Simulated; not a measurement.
Values are calculated unless marked as measured or tabulated.
Exchange energies: the exact (Fock) value of the Kohn-Sham orbitals and density-functional approximations, as 100 (|E| - |E exact|)/|E exact|, negative where the magnitude is too small. Species: No+ [Rn] 5f14 7s1; Md68+ [Ar] 3d10 4s2 4p3; Al+ [Ne] 3s2. Level of theory: non-relativistic Kohn-Sham, exchange-only LDA, spin-polarised, spherical densities, point nucleus (a radial shooting solver on a logarithmic mesh with Libxc functionals). Every spin shell is full or empty, so the densities are truly spherical. Functionals are evaluated on that one density, not self-consistently.

functional,No+,Md68+,Al+
exact (hartree),-511.416,-330.052,-17.7885
LDA,-3.35,-4.86,-8.39
PBE,-0.28,-0.44,-0.40
revPBE,-0.22,-0.27,+0.08
RPBE,-0.19,-0.21,+0.26
PW91,+0.08,-0.04,+0.02
PW86,-0.43,-0.26,+0.78
OPTX,+2.23,+1.40,+0.06
G96,+0.52,+0.38,+0.18
EV93,-0.53,-0.19,+1.76
APBE,+0.24,+0.28,+0.82
revTPSS,-0.84,-1.00,-0.24
SCAN,+0.02,+0.06,+0.32
Tao-Mo,-0.78,-0.88,+0.11
TASK,-1.62,-2.16,-2.98

Timing: 3 timed runs behind this took 0.12 to 0.37 s of wall time each, on one thread (processor not recorded).
